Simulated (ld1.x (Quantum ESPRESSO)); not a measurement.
## Pseudopotential generation for Yb (Z = 70): RRKJ, PBE, scalar-relativistic.

| Quantity | Value |
| --- | --- |
| Element | ytterbium |
| Generator | ld1.x (Quantum ESPRESSO) 7.5 |
| Type | norm-conserving RRKJ (Kleinman–Bylander form) |
| Functional | PBE |
| Relativity | scalar-relativistic |
| Frozen core | [Kr] 4d10 |
| Valence charge | 24 |
| Reference configuration | 4f14 5s2 5p6 5d0 6s2 6p0 |
| Partial waves | 5s (bound): rc 2.10 bohr; 5p (bound): rc 1.90 bohr; 4f (bound): rc 0.65 bohr; 5d (bound, empty): rc 3.45 bohr |
| Local potential | the d channel |
| Core correction | none |

Occupied shells without a wave of their own: 6s. They enter only through the test configuration that unscreens the potential.

Results:

* Configuration tests: no test is counted, since the test run did not reproduce the reference configuration

A Bessel basis up to 400 Ry misses an occupied level by 0.04 Ry, so cutoffs and ghosts were not judged. The potential misses its own reference levels by up to 1.3 eV, so it is not fit for use.

Generation and tests took about 5.6 s on one core of a shared server CPU.
